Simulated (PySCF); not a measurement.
**$^{19}$F chemical shifts**

Computational details: structure optimised with GFN2-xTB, GIAO PBE0/pcSseg-1 shieldings, in PySCF 2.14.0 with density-fitted response routines (isolated molecule, non-relativistic, one averaged value for each set of equivalent atoms, one conformer).

Shieldings were converted by a linear fit to measured shifts: $^{19}$F: δ = 146.13 − 0.903σ +14.6 on sp3 carbon (rms 6.0 ppm, 223 shifts, 7.0 ppm with the 5 outliers that the fit left out vs CFCl3, solution or neat liquid). Occasional misses reach two or three times the rms, and more in compound classes unlike the fitted ones.

(1) Give the $^{19}$F shifts of `C[SiH2]C[C@@H](CF)[SiH2]C`.

(2) Match the shifts -104.7, -184.3, -221.2 ppm to `F[C@H]([SiH3])CCC([SiH3])[SiH3]`, `CC(C)[SiH2]CC(F)F`, `C[C@H](F)CC[SiH]([SiH3])[SiH3]`.

Answers

(1) 
| compound | environment | δ (ppm) |
| --- | --- | --- |
| C[SiH2]C[C@@H](CF)[SiH2]C | fluorine on an sp3 carbon | -222.6 |

(2) -104.7: CC(C)[SiH2]CC(F)F (fluorine of a CF2 group); -184.3: C[C@H](F)CC[SiH]([SiH3])[SiH3] (fluorine on an sp3 carbon); -221.2: F[C@H]([SiH3])CCC([SiH3])[SiH3] (fluorine on an sp3 carbon).

Time and hardware: 4 timed runs behind this (PBE0/pcSseg-1 NMR shielding; inputs of 20 to 23 atoms) took 39 s to 2.1 min of wall time each, on one thread of various Arm Neoverse and Intel Xeon processors. The hosts were shared, so the times are rough.
